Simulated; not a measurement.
Reaction (redistribution): `[CH3][Zn][Br]` + `F[Si]Cl` → `[F][Zn][Br]` + `C[Si]Cl`

Computed with an electronic-structure code on PBE0-D4/def2-TZVP structures; ΔE is electronic, products minus reactants. CCSD(T)/CBS adds triple-zeta CCSD(T) − MP2 to the extrapolated MP2 energy (def2 sets, frozen cores). This one scheme is used for every species. DFT in def2-TZVPP. For Br outer-core shells are correlated without core-valence functions, which leaves a few kJ/mol of doubt a bond. Scalar relativity is left out up to krypton.

```csv
level,ΔE (kJ/mol),difference from CCSD(T)/CBS
LDA (SPW92),125.9,19.3
r2SCAN-D4,115.6,9.0
PBE,116.9,10.3
BLYP,121.5,14.9
r2SCAN0,114.1,7.5
CAM-B3LYP,119.3,12.7
HF/def2-TZVPP,99.3,-7.3
HF/def2-QZVPP,93.6,-13.0
MP2/def2-QZVPP,114.4,7.8
SCS-MP2/def2-QZVPP,109.4,2.8
CCSD(T)/CBS,106.6,0
```

Question: What do rigid-rotor, harmonic-oscillator terms from PBE0-D4/def2-TZVP frequencies (298.15 K, 1 bar) make of the CCSD(T)/CBS value? (Best estimate.)

Answer: The calculation gave: ΔZPE = -1.3 kJ/mol, ΔH = +106.3 kJ/mol, ΔS = 2 J/(mol·K), ΔG = +105.7 kJ/mol.

Largest T1 diagnostic among the species: 0.014.

In def2-TZVPP, CCSD(T) changes the Hartree–Fock value by +14.9 kJ/mol (the triples alone add +2.5 kJ/mol) and MP2 by +21.4 kJ/mol. From BLYP to BHLYP (50 % exact exchange), in def2-TZVPP and without D4, ΔE moves by −7.1 kJ/mol. At CCSD(T), def2-SVP lies −8.2 kJ/mol from the extrapolated value and def2-TZVPP +7.6 kJ/mol.

Wall-clock times of runs on species here (3 to 6 atoms): CCSD(T)/def2-SVP single point (2 runs), 0.51 to 2.4 s each on 2 threads; PBE0-D4/def2-TZVP vibrational analysis (4 runs), 9.5 to 89 s each on 2 to 4 threads. They ran on AMD EPYC 7R13 or Arm Neoverse V1 (where recorded). Some hosts were shared, and the program was a development build.
